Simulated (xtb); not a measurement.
xtb input:

```bash
xtb mol.xyz --gfn 2 --sp --chrg 1 --uhf 1
```
mol.xyz:
```
4

N     -0.98707337     0.12204602     0.64401714
C      0.04891004    -0.01595210    -0.06065348
O      1.06980571    -0.08380837    -0.55735061
H     -1.94239235    -0.08814256     0.31460582
```

**Question.** Predict the final energy.

**Answer.** -9.00896 Eh (GFN2-xTB).
